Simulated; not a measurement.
Input (CCSD(T)/def2-QZVPPD):
A basis named .json is the Basis Set Exchange file of that set.

Input:
```yaml
crystal:
  periodic: [false, false, false]
  atoms:
    - {symbol: Cd, position_ang: [-0.00000000, -0.00000000, -0.56714241]}
    - {symbol: S, position_ang: [0.00000000, 0.00000000, 1.70142723]}
basis:
  gaussian:
    orbitals: def2-QZVPPD.json
magnetization: {spin_polarized: true, initial_magnetization: 2}
correlation: {method: ccsd_t, electrons: outside_noble_gas}
```

End of the output:

```
9 core orbitals not correlated
reference -15358.38157222 eV, -564.4101124940 hartree; 10, 8 occupied and 148, 150 virtual orbitals, 1079 factors
second order -16.94918788 eV of doubles, -0.00000000 eV of singles
coupled cluster: 1.85 GiB planned
cycle   1  -16.41928737 eV  change   -9.3e-1 eV  update   2.6e-2
cycle   2  -16.45735028 eV  change   -3.8e-2 eV  update   7.2e-3
cycle   3  -16.45734208 eV  change    8.2e-6 eV  update   3.5e-3
cycle   4  -16.45842054 eV  change   -1.1e-3 eV  update   1.4e-3
cycle   5  -16.45972700 eV  change   -1.3e-3 eV  update   7.0e-4
cycle   6  -16.45999280 eV  change   -2.7e-4 eV  update   3.3e-4
cycle   7  -16.46006676 eV  change   -7.4e-5 eV  update   1.2e-4
cycle   8  -16.46013035 eV  change   -6.4e-5 eV  update   4.5e-5
cycle   9  -16.46011258 eV  change    1.8e-5 eV  update   1.6e-5
perturbative correction -0.72588997 eV, -0.0266759645 hartree
Total energy: -15375.56757477 eV, -565.0416864387 hartree
```

This state (charge 0, triplet) is run at the relaxed geometry of the species with charge 0 and multiplicity 1, and is a spin state other than that species' own.
